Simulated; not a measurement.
Reactions of C2H9BOSi, SMILES `B[SiH2]OCC`.

Program: an electronic-structure code. Geometries: PBE0-D4/def2-TZVP. ΔE: electronic, gas phase. CCSD(T)/CBS adds triple-zeta CCSD(T) − MP2 to the extrapolated MP2 energy (def2 sets, frozen cores). This one scheme is used for every species. DFT in def2-TZVPP. For Ge outer-core shells are correlated without core-valence functions, which leaves a few kJ/mol of doubt a bond. Scalar relativity is left out up to krypton. Each species was taken in one conformer, which may not be the lowest.

| reaction | ωB97X-V (kJ/mol) | CCSD(T)/CBS(def2) (kJ/mol) |
| --- | --- | --- |
| `B[SiH2]OCC` + H–F → `B[SiH2]F` + `CCO` | -44 | -39 |
| `B[SiH2]OCC` + NH₃ → `CCO[SiH2]N` + BH₃ | -86 | -88 |
| `B[SiH2]OCC` → `B[SiH](C)CO` | 78 | 76 |
| `B[SiH2]OCC` + `C=N` → `B[SiH2]N=C` + `CCO` | 53 | 53 |
| `B[SiH2]OCC` + `CCCO` → `CCCOCC` + `B[SiH2]O` | -9 | -10 |
| `B[SiH2]OCC` + SiH₄ → `B[SiH2]OC[SiH3]` + CH₄ | -15 | -17 |
| `B[SiH2]OCC` → `BOC[SiH2]C` | -101 | -103 |
| `B[SiH2]OCC` + `BN` → `BNB` + `CCO[SiH3]` | -127 | -129 |
| `B[SiH2]OCC` + H₂S → `BS` + `CCO[SiH3]` | -123 | -126 |
| `B[SiH2]OCC` + `[OH][GeH]([F])[F]` → `CC[O][GeH]([F])[F]` + `B[SiH2]O` | 10 | 8 |

Largest T1 diagnostic: 0.015, for `BS`.

Wall times of runs on species here: PBE0-D4/def2-TZVP vibrational analysis (21 runs), 1.2 s to 3.8 min each. They ran on 2 to 4 threads of various AMD EPYC, Arm Neoverse and Intel Xeon processors (where recorded), plus one NVIDIA H100 GPU for one of the runs. Some shared hosts and GPUs; development build.
